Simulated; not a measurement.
Species: Ge29H34(Cl)2 nanodot, groups spread as far apart as possible (charge 0, multiplicity 1).

Computed with PBE-D3(BJ)/def2-SVP. No frequencies were computed at this level.

Input:
```yaml
crystal:
  periodic: [false, false, false]
  atoms:
    - { symbol: Ge, position_ang: [-0.000061, -0.000066, 0.005568] }
    - { symbol: Ge, position_ang: [-1.473527, -1.473509, 1.474992] }
    - { symbol: Ge, position_ang: [-1.469184, 1.469258, -1.45789] }
    - { symbol: Ge, position_ang: [1.469232, -1.469189, -1.457892] }
    - { symbol: Ge, position_ang: [1.473622, 1.473609, 1.474986] }
    - { symbol: Ge, position_ang: [-2.908123, -2.908101, -0.031275] }
    - { symbol: Ge, position_ang: [-2.855231, -0.034556, -2.864168] }
    - { symbol: Ge, position_ang: [-2.849977, 0.038561, 2.879949] }
    - { symbol: Ge, position_ang: [-2.857065, 2.856983, 0.059984] }
    - { symbol: Ge, position_ang: [-0.034595, -2.855233, -2.864176] }
    - { symbol: Ge, position_ang: [0.038533, -2.849984, 2.879942] }
    - { symbol: Ge, position_ang: [0.034566, 2.855177, -2.864228] }
    - { symbol: Ge, position_ang: [-0.038488, 2.849892, 2.879939] }
    - { symbol: Ge, position_ang: [2.856957, -2.857099, 0.059977] }
    - { symbol: Ge, position_ang: [2.855179, 0.034545, -2.864236] }
    - { symbol: Ge, position_ang: [2.849898, -0.03852, 2.879932] }
    - { symbol: Ge, position_ang: [2.908086, 2.908046, -0.031291] }
    - { symbol: Ge, position_ang: [-4.274631, -1.533932, -1.575] }
    - { symbol: Ge, position_ang: [-4.233841, 1.514478, 1.540701] }
    - { symbol: Ge, position_ang: [-1.533981, -4.274611, -1.575005] }
    - { symbol: Ge, position_ang: [-1.53175, -1.531727, -4.242139] }
    - { symbol: Ge, position_ang: [-1.539359, 1.539325, 4.266332] }
    - { symbol: Ge, position_ang: [-1.51445, 4.233869, 1.540649] }
    - { symbol: Ge, position_ang: [1.514436, -4.233859, 1.540689] }
    - { symbol: Ge, position_ang: [1.539315, -1.539381, 4.266328] }
    - { symbol: Ge, position_ang: [1.531746, 1.531737, -4.242163] }
    - { symbol: Ge, position_ang: [1.533963, 4.274603, -1.575057] }
    - { symbol: Ge, position_ang: [4.233856, -1.514496, 1.540638] }
    - { symbol: Ge, position_ang: [4.274615, 1.533923, -1.575062] }
    - { symbol: H, position_ang: [-3.750037, 0.816553, -3.778548] }
    - { symbol: H, position_ang: [-3.761945, -0.806978, 3.778819] }
    - { symbol: H, position_ang: [-3.760265, 3.760379, -0.793437] }
    - { symbol: H, position_ang: [0.816512, -3.750039, -3.778559] }
    - { symbol: H, position_ang: [-0.80701, -3.761942, 3.778816] }
    - { symbol: H, position_ang: [-0.816513, 3.750075, -3.778546] }
    - { symbol: H, position_ang: [0.806995, 3.761974, 3.778747] }
    - { symbol: H, position_ang: [3.760339, -3.760304, -0.793454] }
    - { symbol: H, position_ang: [3.750059, -0.81655, -3.778557] }
    - { symbol: H, position_ang: [3.761988, 0.806948, 3.778744] }
    - { symbol: H, position_ang: [-4.953135, -2.474626, -2.569648] }
    - { symbol: H, position_ang: [-5.486444, -0.851311, -0.954006] }
    - { symbol: H, position_ang: [-5.368191, 0.805346, 0.822779] }
    - { symbol: H, position_ang: [-4.988918, 2.456816, 2.466137] }
    - { symbol: H, position_ang: [-2.47468, -4.953104, -2.569657] }
    - { symbol: H, position_ang: [-0.851371, -5.486433, -0.954014] }
    - { symbol: H, position_ang: [-2.483492, -2.483463, -4.951713] }
    - { symbol: H, position_ang: [-0.848253, -0.848234, -5.411431] }
    - { symbol: H, position_ang: [-2.493234, 2.493265, 4.97209] }
    - { symbol: H, position_ang: [-0.856877, 0.856971, 5.438596] }
    - { symbol: H, position_ang: [-2.456754, 4.98896, 2.466106] }
    - { symbol: H, position_ang: [-0.805245, 5.368206, 0.82278] }
    - { symbol: H, position_ang: [0.805289, -5.368202, 0.822769] }
    - { symbol: H, position_ang: [2.45677, -4.988946, 2.466121] }
    - { symbol: H, position_ang: [0.85697, -0.856893, 5.438593] }
    - { symbol: H, position_ang: [2.493246, -2.493268, 4.972082] }
    - { symbol: H, position_ang: [0.848219, 0.848221, -5.411422] }
    - { symbol: H, position_ang: [2.483481, 2.483459, -4.951764] }
    - { symbol: H, position_ang: [0.851393, 5.48643, -0.954039] }
    - { symbol: H, position_ang: [2.474662, 4.953108, -2.569697] }
    - { symbol: H, position_ang: [4.988937, -2.456812, 2.46609] }
    - { symbol: H, position_ang: [5.3682, -0.805301, 0.82277] }
    - { symbol: H, position_ang: [5.486436, 0.851338, -0.954047] }
    - { symbol: H, position_ang: [4.953129, 2.474612, -2.569706] }
    - { symbol: Cl, position_ang: [-4.140957, -4.140912, 1.179697] }
    - { symbol: Cl, position_ang: [4.140956, 4.140914, 1.179585] }
basis:
  gaussian: { orbitals: def2-svp }
hamiltonian:
  xc: pbe
  dispersion: d3bj
relax:
  max_steps: 150
  f_tol: 0.02
scf:
  lower_state_search: "off"
```

Output:

```
Functional definition: PBE
these checks for a lower state are left out or cut short: stability, starts, cluster_reference, orbital_swaps, neighbouring_geometries, increment
12541 factors; their error is unknown
mean field evaluation 1: about -1664164.7085 eV, gradient 1.0e2 eV
mean field evaluation 2: about -1664150.4013 eV, gradient 1.3e2 eV
mean field evaluation 4: about -1664177.0492 eV, gradient 1.1e1 eV
mean field evaluation 8: about -1664177.3038 eV, gradient 1.4e0 eV
mean field evaluation 16: about -1664176.3604 eV, gradient 5.2e-3 eV
mean field -1664176.36037250 eV, -61157.3532244378 hartree, gradient 3.0e-6 eV, S^2 0.000000; 0 other end points of the search recorded, 0 dependent functions left out
reference -1664176.36048351 eV, -61157.3532285176 hartree; 498, 498 occupied and 636, 636 virtual orbitals, 12541 factors
relax step   1: F+E_penalty+E_count = -1664181.33440948 eV  Δ(F+E_penalty+E_count) = +0.000e0 eV  max|allowed force component| = 1.133e0 eV/Å  Δτ_max = 0.0000 Å  (22 SCF iters, accepted)
these checks for a lower state are left out or cut short: stability, starts, cluster_reference, orbital_swaps, neighbouring_geometries, increment
12541 factors; their error is unknown
mean field evaluation 32: about -1664177.0989 eV, gradient 2.7e-4 eV
mean field -1664177.09885581 eV, -61157.3803631991 hartree, gradient 1.6e-6 eV, S^2 0.000000; 0 other end points of the search recorded, 0 dependent functions left out
reference -1664177.09896450 eV, -61157.3803671931 hartree; 498, 498 occupied and 636, 636 virtual orbitals, 12541 factors
relax step   2: F+E_penalty+E_count = -1664182.18670339 eV  Δ(F+E_penalty+E_count) = -8.523e-1 eV  max|allowed force component| = 3.075e-1 eV/Å  Δτ_max = 0.1901 Å  (27 SCF iters, accepted)
these checks for a lower state are left out or cut short: stability, starts, cluster_reference, orbital_swaps, neighbouring_geometries, increment
12541 factors; their error is unknown
mean field -1664177.22165844 eV, -61157.3848761123 hartree, gradient 2.1e-6 eV, S^2 0.000000; 0 other end points of the search recorded, 0 dependent functions left out
reference -1664177.22176775 eV, -61157.3848801296 hartree; 498, 498 occupied and 636, 636 virtual orbitals, 12541 factors
relax step   3: F+E_penalty+E_count = -1664182.27926620 eV  Δ(F+E_penalty+E_count) = -9.256e-2 eV  max|allowed force component| = 8.732e-2 eV/Å  Δτ_max = 0.0676 Å  (22 SCF iters, accepted)
these checks for a lower state are left out or cut short: stability, starts, cluster_reference, orbital_swaps, neighbouring_geometries, increment
12541 factors; their error is unknown
mean field -1664177.22914422 eV, -61157.3851512098 hartree, gradient 2.4e-6 eV, S^2 0.000000; 0 other end points of the search recorded, 0 dependent functions left out
reference -1664177.22925331 eV, -61157.3851552187 hartree; 498, 498 occupied and 636, 636 virtual orbitals, 12541 factors
relax step   4: F+E_penalty+E_count = -1664182.29688787 eV  Δ(F+E_penalty+E_count) = -1.762e-2 eV  max|allowed force component| = 3.281e-2 eV/Å  Δτ_max = 0.0314 Å  (21 SCF iters, accepted)
these checks for a lower state are left out or cut short: stability, starts, cluster_reference, orbital_swaps, neighbouring_geometries, increment
12541 factors; their error is unknown
mean field -1664177.22910931 eV, -61157.3851499269 hartree, gradient 1.1e-6 eV, S^2 0.000000; 0 other end points of the search recorded, 0 dependent functions left out
reference -1664177.22921838 eV, -61157.3851539350 hartree; 498, 498 occupied and 636, 636 virtual orbitals, 12541 factors
relax step   5: F+E_penalty+E_count = -1664182.30101246 eV  Δ(F+E_penalty+E_count) = -4.125e-3 eV  max|allowed force component| = 2.312e-2 eV/Å  Δτ_max = 0.0290 Å  (22 SCF iters, accepted)
these checks for a lower state are left out or cut short: stability, starts, cluster_reference, orbital_swaps, neighbouring_geometries, increment
12541 factors; their error is unknown
mean field -1664177.22817368 eV, -61157.3851155432 hartree, gradient 1.1e-6 eV, S^2 0.000000; 0 other end points of the search recorded, 0 dependent functions left out
reference -1664177.22828274 eV, -61157.3851195511 hartree; 498, 498 occupied and 636, 636 virtual orbitals, 12541 factors
relax step   6: F+E_penalty+E_count = -1664182.30232827 eV  Δ(F+E_penalty+E_count) = -1.316e-3 eV  max|allowed force component| = 4.974e-3 eV/Å  Δτ_max = 0.0166 Å  (22 SCF iters, accepted)
Total energy: -1664182.30243733 eV, -61157.5715912928 hartree
Atom 0 at     0.000004     0.000005    -0.022659 Å, force    -0.000006    -0.000007     0.004974 eV/Å
Atom 1 at    -1.403203    -1.403191     1.429623 Å, force     0.001781     0.001782    -0.002576 eV/Å
Atom 2 at    -1.426829     1.426837    -1.431479 Å, force     0.001012    -0.001011    -0.000765 eV/Å
Atom 3 at     1.426819    -1.426841    -1.431483 Å, force    -0.001011     0.001013    -0.000765 eV/Å
Atom 4 at     1.403218     1.403201     1.429615 Å, force    -0.001784    -0.001785    -0.002579 eV/Å
Atom 5 at    -2.792478    -2.792449    -0.047048 Å, force    -0.001578    -0.001579    -0.002024 eV/Å
Atom 6 at    -2.839089    -0.005107    -2.852792 Å, force     0.000799    -0.000648     0.001136 eV/Å
Atom 7 at    -2.843403     0.009006     2.834975 Å, force    -0.001701     0.000317     0.001279 eV/Å
Atom 8 at    -2.838168     2.838195     0.008681 Å, force    -0.001213     0.001215     0.000238 eV/Å
Atom 9 at    -0.005141    -2.839084    -2.852797 Å, force    -0.000648     0.000798     0.001136 eV/Å
Atom 10 at     0.008982    -2.843408     2.834970 Å, force     0.000317    -0.001702     0.001279 eV/Å
Atom 11 at     0.005120     2.839075    -2.852808 Å, force     0.000650    -0.000800     0.001137 eV/Å
Atom 12 at    -0.008967     2.843416     2.834963 Å, force    -0.000314     0.001705     0.001280 eV/Å
Atom 13 at     2.838165    -2.838198     0.008671 Å, force     0.001214    -0.001213     0.000238 eV/Å
Atom 14 at     2.839071     0.005095    -2.852813 Å, force    -0.000800     0.000649     0.001137 eV/Å
Atom 15 at     2.843421    -0.009001     2.834958 Å, force     0.001704    -0.000314     0.001280 eV/Å
Atom 16 at     2.792481     2.792452    -0.047076 Å, force     0.001582     0.001582    -0.002028 eV/Å
Atom 17 at    -4.268287    -1.517964    -1.542091 Å, force    -0.002195     0.001107    -0.000069 eV/Å
Atom 18 at    -4.256863     1.511779     1.508833 Å, force     0.002217    -0.000097     0.000506 eV/Å
Atom 19 at    -1.518011    -4.268268    -1.542095 Å, force     0.001107    -0.002194    -0.000069 eV/Å
Atom 20 at    -1.521150    -1.521127    -4.263350 Å, force    -0.001922    -0.001922    -0.000931 eV/Å
Atom 21 at    -1.525404     1.525437     4.245883 Å, force    -0.000785     0.000787    -0.002312 eV/Å
Atom 22 at    -1.511728     4.256884     1.508816 Å, force     0.000096    -0.002219     0.000508 eV/Å
Atom 23 at     1.511737    -4.256881     1.508823 Å, force    -0.000097     0.002218     0.000506 eV/Å
Atom 24 at     1.525429    -1.525427     4.245878 Å, force     0.000788    -0.000785    -0.002313 eV/Å
Atom 25 at     1.521121     1.521113    -4.263364 Å, force     0.001923     0.001922    -0.000932 eV/Å
Atom 26 at     1.518002     4.268261    -1.542122 Å, force    -0.001106     0.002198    -0.000072 eV/Å
Atom 27 at     4.256871    -1.511775     1.508806 Å, force    -0.002218     0.000096     0.000508 eV/Å
Atom 28 at     4.268275     1.517959    -1.542126 Å, force     0.002198    -0.001106    -0.000071 eV/Å
Atom 29 at    -3.734704     0.903481    -3.754058 Å, force     0.000401    -0.000301    -0.000643 eV/Å
Atom 30 at    -3.727411    -0.919600     3.723049 Å, force     0.000570     0.000138     0.000134 eV/Å
Atom 31 at    -3.733009     3.733039    -0.907182 Å, force     0.000126    -0.000126    -0.001219 eV/Å
Atom 32 at     0.903436    -3.734707    -3.754066 Å, force    -0.000301     0.000401    -0.000643 eV/Å
Atom 33 at    -0.919633    -3.727408     3.723044 Å, force     0.000138     0.000570     0.000134 eV/Å
Atom 34 at    -0.903460     3.734696    -3.754076 Å, force     0.000300    -0.000402    -0.000642 eV/Å
Atom 35 at     0.919649     3.727422     3.723031 Å, force    -0.000138    -0.000569     0.000134 eV/Å
Atom 36 at     3.732999    -3.733046    -0.907195 Å, force    -0.000126     0.000126    -0.001219 eV/Å
Atom 37 at     3.734680    -0.903493    -3.754084 Å, force    -0.000402     0.000300    -0.000642 eV/Å
Atom 38 at     3.727438     0.919604     3.723025 Å, force    -0.000569    -0.000138     0.000134 eV/Å
Atom 39 at    -4.920370    -2.535420    -2.525839 Å, force    -0.001879     0.000828    -0.000013 eV/Å
Atom 40 at    -5.395947    -0.782160    -0.772855 Å, force     0.001309     0.001907     0.000804 eV/Å
Atom 41 at    -5.369229     0.749621     0.739354 Å, force    -0.001410     0.001993     0.001012 eV/Å
Atom 42 at    -4.947130     2.502105     2.496045 Å, force     0.002581     0.000316    -0.000011 eV/Å
Atom 43 at    -2.535476    -4.920339    -2.525843 Å, force     0.000828    -0.001879    -0.000013 eV/Å
Atom 44 at    -0.782217    -5.395938    -0.772863 Å, force     0.001907     0.001309     0.000804 eV/Å
Atom 45 at    -2.514704    -2.514669    -4.939813 Å, force    -0.000928    -0.000928     0.000070 eV/Å
Atom 46 at    -0.762734    -0.762717    -5.385662 Å, force    -0.000065    -0.000065     0.000006 eV/Å
Atom 47 at    -2.521191     2.521239     4.916263 Å, force     0.000505    -0.000507    -0.000535 eV/Å
Atom 48 at    -0.771090     0.771122     5.374260 Å, force     0.000103    -0.000103    -0.000683 eV/Å
Atom 49 at    -2.502039     4.947172     2.496028 Å, force    -0.000316    -0.002581    -0.000011 eV/Å
Atom 50 at    -0.749559     5.369233     0.739324 Å, force    -0.001993     0.001411     0.001013 eV/Å
Atom 51 at     0.749566    -5.369238     0.739344 Å, force     0.001993    -0.001410     0.001012 eV/Å
Atom 52 at     2.502057    -4.947160     2.496032 Å, force     0.000316     0.002581    -0.000011 eV/Å
Atom 53 at     0.771123    -0.771107     5.374257 Å, force    -0.000103     0.000103    -0.000683 eV/Å
Atom 54 at     2.521221    -2.521226     4.916255 Å, force    -0.000507     0.000505    -0.000535 eV/Å
Atom 55 at     0.762699     0.762700    -5.385672 Å, force     0.000065     0.000065     0.000006 eV/Å
Atom 56 at     2.514671     2.514653    -4.939835 Å, force     0.000929     0.000929     0.000070 eV/Å
Atom 57 at     0.782218     5.395938    -0.772891 Å, force    -0.001908    -0.001310     0.000804 eV/Å
Atom 58 at     2.535461     4.920323    -2.525881 Å, force    -0.000829     0.001880    -0.000012 eV/Å
Atom 59 at     4.947151    -2.502095     2.496015 Å, force    -0.002581    -0.000316    -0.000011 eV/Å
Atom 60 at     5.369227    -0.749617     0.739314 Å, force     0.001411    -0.001993     0.001013 eV/Å
Atom 61 at     5.395945     0.782162    -0.772899 Å, force    -0.001310    -0.001908     0.000804 eV/Å
Atom 62 at     4.920346     2.535414    -2.525885 Å, force     0.001880    -0.000829    -0.000012 eV/Å
Atom 63 at    -4.039367    -4.039326     1.302366 Å, force     0.002226     0.002226    -0.000028 eV/Å
Atom 64 at     4.039390     4.039346     1.302304 Å, force    -0.002231    -0.002231    -0.000025 eV/Å
Dipole moment:    -0.000006    -0.000006    -0.319879 e Å
Checks for a lower state left out: stability, starts, cluster_reference, orbital_swaps, neighbouring_geometries, increment
```

Cost: about 40 core-minutes (a rough figure).
